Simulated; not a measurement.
`B[N](C)[ZnH]` + `F[SiH2][O][GeH3]` → `[BH2][GeH2][O][SiH2]F` + `C[NH][ZnH]`  (formal exchange of groups at a B–N bond)

Isolated molecules relaxed with PBE0-D4/def2-TZVP; ΔE leaves out vibrations. CCSD(T)/CBS adds triple-zeta CCSD(T) − MP2 to the extrapolated MP2 energy (def2 sets, frozen cores). DFT in def2-TZVPP. B3LYP here is the variant with VWN-RPA as its local correlation; programs differ in this. For Ge outer-core shells are correlated without core-valence functions, which leaves a few kJ/mol of doubt a bond. Scalar relativity is left out up to krypton. One conformer a species, not always the lowest.

| species | B3LYP energy (Eh) |
| --- | --- |
| `B[N](C)[ZnH]` | -1900.83911 |
| `F[SiH2][O][GeH3]` | -2544.85741 |
| `[BH2][GeH2][O][SiH2]F` | -2570.28870 |
| `C[NH][ZnH]` | -1875.34043 |

Task: Work out ΔE.

Result: ΔE = (-2570.28870) + (-1875.34043) − (-1900.83911) − (-2544.85741) = 0.06739 Eh = +42.3 kcal/mol. CCSD(T)/CBS gives +42.2 kcal/mol.

Largest T1 diagnostic among the species: 0.016.

In def2-TZVPP, CCSD(T) changes the Hartree–Fock value by +2.7 kcal/mol (the triples alone add +1.0 kcal/mol) and MP2 by +3.6 kcal/mol.

Wall times of runs on species here (8 to 11 atoms): PBE0-D4/def2-TZVPP single point (4 runs), 1.6 to 6.5 s each on 2 to 4 threads; CCSD(T)/def2-TZVPP single point (2 runs), 2.1 to 6.8 min each on 4 threads. They ran on various AMD EPYC, Arm Neoverse and Intel Xeon processors. The hosts were shared, so the times are rough. The program was a development build.
